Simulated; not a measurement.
What each rung costs, and what it gives

Saddle point of C$_{2}$H$_{9}$AlO, closed shell (CH₅AlO ([CH3][O][AlH2]) + CH₄ → CH₅Al ([CH3][AlH2]) + CH₄O ([CH3][OH]) (still joined by a long Al–O bond); bonds formed: Al1–C7, O2–H6; bonds broken: H6–C7; bonds weakened to dative contacts: Al1–O2), PBE0-D4/def2-TZVP structure:

```xyz
13
angstrom
Al -0.9426 -0.2810 0.8767
O 0.5319 0.7801 0.4618
C 0.5295 1.8676 -0.4432
H -1.0254 -0.7014 2.4008
H -2.2101 0.1754 0.0334
H 0.6179 -0.3196 -0.0100
C 0.2042 -1.7122 -0.2051
H 1.5584 2.1533 -0.6710
H 0.0207 2.7196 0.0126
H 0.0114 1.6150 -1.3746
H 0.9812 -2.2640 0.3266
H -0.7094 -2.3256 -0.1331
H 0.4322 -1.7072 -1.2749
```

Barriers are electronic and count from the start structure reached by relaxing down the imaginary mode.

Program: an electronic-structure code. Basis: as named in each row. Cores are frozen in the correlated methods. B3LYP uses VWN-RPA correlation. Extrapolation: Hartree–Fock as exp(−7.88 √X), correlation as X^−2.97.

Times are rough, for one single point on 4 threads of a shared host (Arm Neoverse N1).

The estimate by CCSD(T) at an estimated basis limit (MP2 extrapolated from triple and quadruple zeta, plus CCSD(T) − MP2 in triple zeta) is 1.465 eV.

```csv
method,basis,time (s),barrier (eV),method less estimate
HF,STO-3G,under 1,1.713,0.248
PBE-D4,STO-3G,under 1,0.566,-0.899
SPW92,def2-SVP,under 1,0.780,-0.685
B3LYP-D4,6-31G,1,1.495,0.030
PBE-D4,def2-SVP,1,1.101,-0.364
PBE0-D4,def2-SVP,1,1.212,-0.253
SPW92,def2-TZVPP,2,0.899,-0.566
PBE-D4,def2-TZVPP,3,1.208,-0.257
BLYP-D4,def2-TZVPP,3,1.432,-0.033
B3LYP-D4,def2-TZVPP,4,1.488,0.023
BHLYP-D4,def2-TZVPP,4,1.625,0.160
PBE0-D4,def2-TZVPP,4,1.303,-0.162
CAM-B3LYP-D4,def2-TZVPP,5,1.484,0.019
CCSD(T),def2-SVP,6,1.514,0.049
r2SCAN-D4,def2-TZVPP,6,1.279,-0.186
wB97M-V,def2-SVP,7,1.322,-0.143
r2SCAN0-D4,def2-TZVPP,7,1.355,-0.109
PBE-QIDH,def2-TZVPP,8,1.389,-0.076
B2PLYP,def2-TZVPP,8,1.514,0.049
RPA on PBE,def2-TZVPP,8,1.481,0.017
wB97X-V,def2-TZVPP,12,1.454,-0.011
wB97M-V,def2-TZVPP,14,1.447,-0.018
B97M-V,def2-TZVPP,15,1.494,0.029
MP2,def2-QZVPP,35,1.415,-0.050
CCSD(T),def2-TZVPP,200,1.480,0.015
```

All methods are single points on the PBE0-D4 structures.

No T1 diagnostic of these runs exceeds 0.012.

Labels in which every atom is bracketed show which atoms are joined, not bond orders.
